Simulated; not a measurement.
Problem. Valence configurations of Cm (all share [Rn]). Calculated with a radial shooting solver on a logarithmic mesh with Libxc functionals: scalar-relativistic Kohn-Sham, r2SCAN, spin-polarised, spherical densities, finite nucleus; open shells are filled with parallel spins first (spin-orbit coupling, left out, can overturn this in heavy ions); meta-GGA in the generalised Kohn-Sham scheme; Fermi nuclear charge, rms radius 5.8153 fm. Order these by energy: 5f7 6d2 7p1; 5f6 6d1 7s2 7p1; 5f7 6d0.5 7s2 7p0.5; 5f7 6d1 7s1 7p1; 5f5 6d3 7s1 7p1; 5f8 7s1 7p1; 5f7 7s2 7p1; 5f7 6d1 7s2; 5f8 7s2; 5f7 6d0.5 7s1.5 7p1.

Solution. From the lowest, in eV above it: 5f7 6d1 7s2 0.000; 5f8 7s2 0.144; 5f7 6d0.5 7s2 7p0.5 0.758; 5f7 7s2 7p1 1.627; 5f7 6d1 7s1 7p1 2.002; 5f7 6d0.5 7s1.5 7p1 2.043; 5f8 7s1 7p1 2.246; 5f7 6d2 7p1 4.426; 5f6 6d1 7s2 7p1 10.281; 5f5 6d3 7s1 7p1 19.858. NIST lists [Rn] 5f7 6d1 7s2 as the ground configuration; this level of theory agrees among the configurations tried. The energies are those of spherical high-spin densities, not of single terms.

Timing: 10 timed runs behind this needed 0.31 to 0.49 s of wall time each (median 0.35 s), on one thread (processor not recorded).
